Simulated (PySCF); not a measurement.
# Magnetisability: `O=C(/C=C(\C)C=O)O`, C$_{5}$H$_{6}$O$_{3}$

Geometry:
```
atom   x (Å)   y (Å)   z (Å)
  C1  -0.943   1.300  -0.243
  C2  -0.703  -0.119   0.126
  C3  -1.888  -0.920   0.508
  O4  -3.015  -0.506   0.536
  C5   0.500  -0.720   0.136
  C6   1.759  -0.052  -0.221
  O7   1.891   1.097  -0.562
  O8   2.800  -0.896  -0.123
  H9  -0.576   1.500  -1.248
 H10  -2.007   1.519  -0.186
 H11  -0.394   1.963   0.423
 H12  -1.653  -1.967   0.777
 H13   0.605  -1.759   0.414
 H14   3.623  -0.442  -0.361
```

Method used: PySCF 2.14.0, GIAO LDA/6-31G magnetisability, rotational g tensor and spin-rotation constants, non-relativistic, gas phase. Geometry: GFN2-xTB.

Problem. What are the magnetisability and the molar susceptibility?

Solution. Isotropic -879 × 10⁻³⁰ J/T², or -52.9 × 10⁻⁶ cm³/mol; principal values -1288, -760, -590 × 10⁻³⁰ J/T², anisotropy 631 × 10⁻³⁰ J/T² (root of half the summed squared differences of the principal values). The susceptibility is in cgs units.

Problem. Split it along the inertial axes a, b, c into diamagnetic and paramagnetic parts about the centre of mass, with the quadrupole moment.

Solution. 
```
axis  χ (10⁻⁶ cm³/mol)  diamagnetic (10⁻⁶ cm³/mol)  paramagnetic (10⁻⁶ cm³/mol)  summed x² of all electrons (Å²)  quadrupole Θ (D Å)
   a             -35.7                      -323.0                        287.3                            249.4               -3.36
   b             -45.5                     -1104.4                       1058.9                             65.2               +0.29
   c             -77.6                     -1334.3                       1256.7                             11.0               +3.08
```
Anisotropies 2χaa − χbb − χcc = +51.7 and 2χbb − χaa − χcc = +22.3 × 10⁻⁶ cm³/mol. Θ is traceless in Buckingham's convention.

Problem. And the rotational g tensor?

Solution. 
```csv
axis,rotational constant (GHz),g,nuclear part,electronic part
a,5.3214,-0.1153,0.6028,-0.7181
b,1.1007,-0.0199,0.5277,-0.5476
c,0.9171,-0.0035,0.5380,-0.5415
```
Asymmetric top; isotopes 12C, 1H, 16O; no vibrational averaging.

The PySCF run behind this (14 atoms in its input) needed 10 s of wall time on one thread of Arm Neoverse V1, with a peak memory of 0.44 GiB. The host was shared with other jobs, which can slow a run.
